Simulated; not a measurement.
Values are calculated unless marked as measured or tabulated.
Problem. Ra11+, 77 electrons, occupied as [Xe] 4f14 5d9. Level of theory: non-relativistic Kohn-Sham, PBE, spin-polarised, spherical densities, point nucleus; open shells are filled with parallel spins first (spin-orbit coupling, left out, can overturn this in heavy ions); relativity is left out, which matters for an element this heavy (a radial shooting solver on a logarithmic mesh with Libxc functionals). Some entries of the table are withheld. Estimate them.

orbital,occ.,eigenvalue (Ry),<r^2> (bohr^2)
1s up,1,-6741.302,0.0003947
1s down,1,-6741.302,0.0003947
2s up,1,-1166.287,0.006084
2s down,1,-1166.272,0.006084
2p up,3,-1126.814,0.004473
2p down,3,-1126.803,0.004473
3s up,1,-296.8211,0.03694
3s down,1,-296.8145,0.03694
3p up,3,-277.7249,0.03379
3p down,3,-277.7184,0.03379
3d up,5,-242.0684,0.02569
3d down,5,-242.0580,0.02569
4s up,1,-80.47690,0.1691
4s down,1,-80.46652,0.1691
4p up,3,-71.82737,0.1707
4p down,3,-71.81601,0.1707
4d up,5,-55.75956,0.1720
4d down,5,-55.74557,0.1719
4f up,7,-33.66729,0.1690
4f down,7,-33.65193,0.1689
5s up,1,-25.26641,0.7317
5s down,1,-25.19374,0.7314
5p up,3,-22.02148,0.8021
5p down,3,-21.94761,0.8020
5d up,5,(1),1.000
5d down,4,(2),1.002
6s up,0,-11.24791,2.745
6s down,0,-11.21376,2.753
6p up,0,-10.06914,3.104
6p down,0,-10.03880,3.114

Solution. 
(1) 5d up eigenvalue (Ry): -16.38803
(2) 5d down eigenvalue (Ry): -16.31437

The run behind this took 0.22 s of wall time on one thread (processor not recorded).
